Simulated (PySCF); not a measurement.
CH3Se, charge -1, singlet, at a GFN2-xTB geometry (a state made from the parent by changing its charge) (in this run its highest filled SCF level lies above zero, so its values depend strongly on the basis, on diffuse functions most of all); SVWN5/aug-cc-pVDZ (PySCF).

This input is right and runs as meant.

PySCF was given this input:
```python
from pyscf import gto, scf, dft

mol = gto.M(
    atom='''
C 
Se 1 1.943929
H  1 1.087690 2 108.842498
H  1 1.087690 3 110.092559 2 119.222500
H  1 1.087690 4 110.092560 3 -121.555001
''',
    basis='aug-cc-pvdz',
    charge=-1,
    spin=0,
    verbose=4,
)

mf = dft.RKS(mol)
mf.xc = 'lda,vwn'
mf.kernel()
```

It converges to -2437.67224 Eh.

Edit:
```diff
 mf.xc = 'lda,vwn'
-mf.kernel()
+mf.kernel
+print('E =', mf.e_tot)
```

Question: What does the program do after this edit?

Answer: mf.kernel was named but not called. No SCF is run; the script ends without an error and prints an energy of 0.

Edit:
```diff
 mf.xc = 'lda,vwn'
+mf.grids.level = 0
 mf.kernel()
```

Question: Predict the outcome of the edited job.

Answer: grids.level = 0 is too coarse. The run ends without an error, but with the wrong result: -2437.65945 Eh against -2437.67224 Eh for the correct input (8.03 kcal/mol). Signs: electrons on the grid 43.998 in place of 44.000.

Edit:
```diff
 ''',
-    basis='aug-cc-pvdz',
+    basis='auug-cc-pvdz',
     charge=-1,
```

Question: What happens when this is run?

Answer: The basis name is misspelt as auug-cc-pvdz. The program stops before any SCF cycle: `pyscf.lib.exceptions.BasisNotFoundError: auug-cc-pvdz`.
